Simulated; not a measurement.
**Nudged elastic band run: C$_{2}$H$_{7}$ClGa**

The input (input.yaml):

```yaml
crystal:
  periodic: [false, false, false]
  atoms:
    - { symbol: Ga, position_ang: [-0.037217, 0.311012, -0.306086] }
    - { symbol: H, position_ang: [-0.669556, 0.297492, 2.918023] }
    - { symbol: C, position_ang: [1.825032, 0.084904, -1.154095] }
    - { symbol: H, position_ang: [1.891148, -1.01569, -1.296166] }
    - { symbol: H, position_ang: [1.68698, 0.546175, -2.15629] }
    - { symbol: C, position_ang: [2.99869, 0.665017, -0.378344] }
    - { symbol: H, position_ang: [3.957018, 0.501046, -0.918652] }
    - { symbol: H, position_ang: [2.898237, 1.758971, -0.223921] }
    - { symbol: H, position_ang: [3.108228, 0.199918, 0.622899] }
    - { symbol: Cl, position_ang: [-1.662552, -0.554439, -1.540808] }
    - { symbol: H, position_ang: [-0.754007, 0.153995, 3.670339] }
magnetization:
  spin_polarized: true
  initial_magnetization: 1
basis:
  gaussian: { orbitals: def2-SVP }
hamiltonian:
  xc: pbe
neb:
  order_check: false
  images: 5
  f_tol: 0.05
  max_iterations: 60
  final_atoms:
    - { symbol: Ga, position_ang: [-0.10022598, 0.31534621, -0.38614847] }
    - { symbol: H, position_ang: [-0.52804353, 0.25945119, 2.89407983] }
    - { symbol: C, position_ang: [1.80173384, 0.04176798, -1.1236537] }
    - { symbol: H, position_ang: [1.88209505, -1.0659646, -1.1756931] }
    - { symbol: H, position_ang: [1.71483511, 0.42229737, -2.16414315] }
    - { symbol: C, position_ang: [2.92956681, 0.68837971, -0.33239869] }
    - { symbol: H, position_ang: [3.91771743, 0.48253857, -0.7989583] }
    - { symbol: H, position_ang: [2.82217062, 1.79108543, -0.27759356] }
    - { symbol: H, position_ang: [2.97853403, 0.31090158, 0.70945047] }
    - { symbol: Cl, position_ang: [-1.68165796, -0.41176312, -1.75788314] }
    - { symbol: H, position_ang: [-0.49472442, 0.11436068, 3.64984079] }
  initial_path:
    images:
      - { positions_ang: [[-0.037217, 0.311012, -0.306086], [-0.669556, 0.297492, 2.918023], [1.825032, 0.084904, -1.154095], [1.891148, -1.01569, -1.296166], [1.68698, 0.546175, -2.15629], [2.99869, 0.665017, -0.378344], [3.957018, 0.501046, -0.918652], [2.898237, 1.758971, -0.223921], [3.108228, 0.199918, 0.622899], [-1.662552, -0.554439, -1.540808], [-0.754007, 0.153995, 3.670339]] }
      - { positions_ang: [[-0.02454204, 0.20525975, -0.20700514], [-0.45187362, 0.20580734, 2.54896472], [1.79163028, 0.0523626, -1.09689763], [1.94791166, -1.03036114, -1.24178581], [1.65632219, 0.52380979, -2.09387864], [2.92147378, 0.69083137, -0.31017966], [3.86916953, 0.37908644, -0.64721924], [2.93036391, 1.74191099, -0.37337517], [2.86387293, 0.44554091, 0.69734292], [-1.75110864, -0.38103284, -1.40952184], [-0.51121898, 0.1151858, 3.37045449]] }
      - { positions_ang: [[-0.01186709, 0.0995075, -0.10792428], [-0.23419123, 0.11412268, 2.17990643], [1.75822856, 0.01982119, -1.03970026], [2.00467533, -1.04503229, -1.18740562], [1.62566438, 0.50144458, -2.03146728], [2.84425756, 0.71664574, -0.24201532], [3.78132106, 0.25712687, -0.37578647], [2.96249082, 1.72485099, -0.52282934], [2.61951786, 0.69116383, 0.77178683], [-1.83966528, -0.20762669, -1.27823567], [-0.26843096, 0.07637659, 3.07056998]] }
      - { positions_ang: [[0.00080787, -0.00624476, -0.00884343], [-0.01650885, 0.02243801, 1.81084815], [1.72482684, -0.01272021, -0.98250289], [2.06143899, -1.05970343, -1.13302543], [1.59500657, 0.47907937, -1.96905592], [2.76704135, 0.74246011, -0.17385098], [3.69347259, 0.13516731, -0.10435371], [2.99461773, 1.70779098, -0.67228351], [2.37516279, 0.93678674, 0.84623075], [-1.92822193, -0.03422053, -1.14694951], [-0.02564294, 0.03756739, 2.77068546]] }
      - { positions_ang: [[-0.03287008, 0.10095223, -0.13461177], [-0.18702041, 0.10144241, 2.17192538], [1.75046251, 0.00544252, -1.02955316], [2.00165768, -1.06179049, -1.14724799], [1.63494942, 0.46015204, -2.03408499], [2.8212165, 0.72443331, -0.22670021], [3.76822087, 0.25095773, -0.33588857], [2.93713536, 1.7355558, -0.5407202], [2.57628653, 0.72815835, 0.80063733], [-1.84603394, -0.16006806, -1.35059405], [-0.18200344, 0.06316515, 3.06373724]] }
      - { positions_ang: [[-0.06654803, 0.20814922, -0.26038012], [-0.35753197, 0.1804468, 2.53300261], [1.77609817, 0.02360525, -1.07660343], [1.94187637, -1.06387755, -1.16147054], [1.67489226, 0.4412247, -2.09911407], [2.87539166, 0.70640651, -0.27954945], [3.84296915, 0.36674815, -0.56742343], [2.87965299, 1.76332062, -0.40915688], [2.77741028, 0.51952997, 0.7550439], [-1.76384595, -0.28591559, -1.55423859], [-0.33836393, 0.08876291, 3.35678901]] }
      - { positions_ang: [[-0.10022598, 0.31534621, -0.38614847], [-0.52804353, 0.25945119, 2.89407983], [1.80173384, 0.04176798, -1.1236537], [1.88209505, -1.0659646, -1.1756931], [1.71483511, 0.42229737, -2.16414315], [2.92956681, 0.68837971, -0.33239869], [3.91771743, 0.48253857, -0.7989583], [2.82217062, 1.79108543, -0.27759356], [2.97853403, 0.31090158, 0.70945047], [-1.68165796, -0.41176312, -1.75788314], [-0.49472442, 0.11436068, 3.64984079]] }
```

Run as:

```bash
$ dft run input.yaml --threads 4 --pin off --max-ram 5120MiB --backend cpu --events-out ev --progress --plain --runs-dir out
```

Output, in part (warnings, iteration lines, the closing report on the highest movable image, with atoms numbered from 0):

```
NEB end point (image 0): max|allowed force component| = 1.005e-2 eV/Å (the criterion of neb.relax_end_points is 1.000e-2)
NEB end point (image 6): max|allowed force component| = 1.657e-2 eV/Å (the criterion of neb.relax_end_points is 1.000e-2)
WARN: NEB: the barrier is in doubt: the path turns back at the climbing image. Check it with more images (neb.images), a lower neb.f_tol or relaxed end points
NEB iter   1: max|band force component| = 2.774e0 eV/Å  barrier→ = 0.7752 eV  barrier← = 0.7743 eV  Δτ_max = 0.1985 Å  (225 SCF iters)
NEB iter   2: max|band force component| = 1.366e0 eV/Å  barrier→ = 0.4429 eV  barrier← = 0.4420 eV  Δτ_max = 0.2000 Å  (161 SCF iters)
NEB iter   3: max|band force component| = 9.171e-1 eV/Å  barrier→ = 0.2645 eV  barrier← = 0.2636 eV  Δτ_max = 0.1998 Å  (162 SCF iters)
NEB iter   4: max|band force component| = 3.706e-1 eV/Å  barrier→ = 0.1411 eV  barrier← = 0.1402 eV  CI = image 3  Δτ_max = 0.1995 Å  (160 SCF iters)
NEB iter   5: max|band force component| = 5.425e-1 eV/Å  barrier→ = 0.1045 eV  barrier← = 0.1035 eV  CI = image 3  Δτ_max = 0.1002 Å  (157 SCF iters)
NEB iter   6: max|band force component| = 2.237e-1 eV/Å  barrier→ = 0.0886 eV  barrier← = 0.0877 eV  CI = image 3  Δτ_max = 0.1969 Å  (166 SCF iters)
NEB iter   7: max|band force component| = 3.068e-1 eV/Å  barrier→ = 0.0837 eV  barrier← = 0.0828 eV  CI = image 3  Δτ_max = 0.1001 Å  (162 SCF iters)
NEB iter   8: max|band force component| = 2.918e-1 eV/Å  barrier→ = 0.0696 eV  barrier← = 0.0686 eV  CI = image 3  Δτ_max = 0.1995 Å  (159 SCF iters)
NEB iter   9: max|band force component| = 1.614e-1 eV/Å  barrier→ = 0.0502 eV  barrier← = 0.0493 eV  CI = image 3  Δτ_max = 0.1976 Å  (162 SCF iters)
NEB iter  10: max|band force component| = 2.795e-1 eV/Å  barrier→ = 0.0380 eV  barrier← = 0.0371 eV  CI = image 3  Δτ_max = 0.0996 Å  (158 SCF iters)
NEB iter  11: max|band force component| = 2.793e-1 eV/Å  barrier→ = 0.0384 eV  barrier← = 0.0375 eV  CI = image 3  Δτ_max = 0.2000 Å  (163 SCF iters)
NEB iter  12: max|band force component| = 2.106e-1 eV/Å  barrier→ = 0.0317 eV  barrier← = 0.0308 eV  CI = image 3  Δτ_max = 0.1988 Å  (159 SCF iters)
NEB iter  13: max|band force component| = 1.817e-1 eV/Å  barrier→ = 0.0190 eV  barrier← = 0.0181 eV  CI = image 3  Δτ_max = 0.1998 Å  (165 SCF iters)
NEB iter  14: max|band force component| = 6.900e-2 eV/Å  barrier→ = 0.0085 eV  barrier← = 0.0076 eV  CI = image 3  Δτ_max = 0.1107 Å  (161 SCF iters)
NEB iter  15: max|band force component| = 6.580e-2 eV/Å  barrier→ = 0.0056 eV  barrier← = 0.0046 eV  CI = image 3  Δτ_max = 0.1305 Å  (163 SCF iters)
NEB iter  16: max|band force component| = 8.001e-2 eV/Å  barrier→ = 0.0054 eV  barrier← = 0.0044 eV  CI = image 3  Δτ_max = 0.0648 Å  (165 SCF iters)
NEB iter  17: max|band force component| = 7.045e-2 eV/Å  barrier→ = 0.0040 eV  barrier← = 0.0030 eV  CI = image 3  Δτ_max = 0.0660 Å  (165 SCF iters)
NEB iter  18: max|band force component| = 4.122e-2 eV/Å  barrier→ = 0.0029 eV  barrier← = 0.0020 eV  CI = image 3  Δτ_max = 0.0658 Å  (166 SCF iters)
NEB iter  19: max|band force component| = 1.957e-1 eV/Å  barrier→ = 0.0021 eV  barrier← = 0.0012 eV  CI = image 3  Δτ_max = 0.1316 Å  (32 SCF iters)
NEB iter  20: max|band force component| = 7.910e-2 eV/Å  barrier→ = 0.0029 eV  barrier← = 0.0020 eV  CI = image 3  Δτ_max = 0.1090 Å  (163 SCF iters)
NEB iter  21: max|band force component| = 1.129e-1 eV/Å  barrier→ = 0.0023 eV  barrier← = 0.0014 eV  CI = image 3  Δτ_max = 0.0454 Å  (166 SCF iters)
NEB iter  22: max|band force component| = 2.278e-2 eV/Å  barrier→ = 0.0006 eV  barrier← = -0.0003 eV  CI = image 3  Δτ_max = 0.0000 Å  (337 SCF iters)
Total energy: -67060.23640214 eV, -2464.4182327179 hartree
Atom 0 at     0.056168    -0.237874    -0.223818 Å, force     0.003488     0.007414    -0.007639 eV/Å
Atom 1 at    -0.711842     0.434110     2.968851 Å, force    -0.000790     0.001063     0.001408 eV/Å
Atom 2 at     1.840129     0.086371    -1.201090 Å, force     0.014461     0.007862     0.022781 eV/Å
Atom 3 at     2.033658    -0.901167    -1.674327 Å, force    -0.000590     0.004692     0.001536 eV/Å
Atom 4 at     1.549964     0.795019    -2.006216 Å, force    -0.005763     0.001578    -0.000916 eV/Å
Atom 5 at     2.999542     0.579402    -0.346237 Å, force    -0.012291    -0.018221    -0.020442 eV/Å
Atom 6 at     3.918163     0.714124    -0.958426 Å, force     0.000376     0.000357     0.007184 eV/Å
Atom 7 at     2.782609     1.557308     0.130180 Å, force    -0.003759    -0.002390    -0.002338 eV/Å
Atom 8 at     3.252437    -0.133328     0.465308 Å, force     0.002259     0.002587    -0.002013 eV/Å
Atom 9 at    -1.634415    -0.621060    -1.605533 Å, force     0.002425    -0.003598     0.002916 eV/Å
Atom 10 at    -0.844412     0.675495     3.688209 Å, force     0.000184    -0.001343    -0.002478 eV/Å
Dipole moment:     0.541903     0.111601     0.120850 e Å
```

The run converged. The band force fell under the threshold earlier too, but the program's further tests of the path sent the band on. The highest image is an end point: on this band no image between the ends rises above it.

Final band:

```
image  path coordinate (Å)  energy (kcal/mol)
    0                 0.00                0.0
    1                 0.40                0.0
    2                 0.81                0.0
    3                 1.21                0.0
    4                 1.74                0.0
    5                 2.28                0.0
    6                 2.81                0.0
```

The run took 3.2 min on 4 threads of Arm Neoverse V2 (shared host), peak memory 0.2 GiB.
